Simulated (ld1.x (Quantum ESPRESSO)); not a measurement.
**LDA (PZ) RRKJ dataset for lead (Pb), scalar-relativistic all-electron reference.**

```json
{
  "Element": "Pb",
  "Generator": "ld1.x (Quantum ESPRESSO) 7.5",
  "Type": "norm-conserving RRKJ (Kleinman–Bylander form)",
  "Functional": "LDA (PZ)",
  "Relativity": "scalar-relativistic",
  "Frozen core": "[Xe] 4f14",
  "Valence charge": "14",
  "Reference configuration": "5d10 6s2 6p1.5 (charge +0.5)",
  "Partial waves": "6s (bound): rc 1.55 bohr; 6p (bound): rc 2.80 bohr; 5d (bound): rc 1.80 bohr",
  "Local potential": "the d channel",
  "Core correction": "none",
  "rho0": "0.001"
}
```

All-electron outer shells of the reference configuration (LDA (PZ), scalar-relativistic, ld1.x):

```csv
shell,level (eV),outermost node (bohr),outermost maximum (bohr)
4f,-136.94,–,0.35
5p,-89.64,0.49,0.88
5d,-24.96,0.52,1.07
6s,-15.80,1.01,1.95
6p,-6.79,1.18,2.57
```

Q: Does this generation succeed?

A: No. ld1.x (Quantum ESPRESSO) 7.5 stopped with "compute_chi: n is too large": the Bessel-function wave could not be built (negative determinant in compute_phi), and the routine for χ then failed on it.

Timing: the calculation behind this lasted 0.13 s of wall time on one thread (processor not recorded).
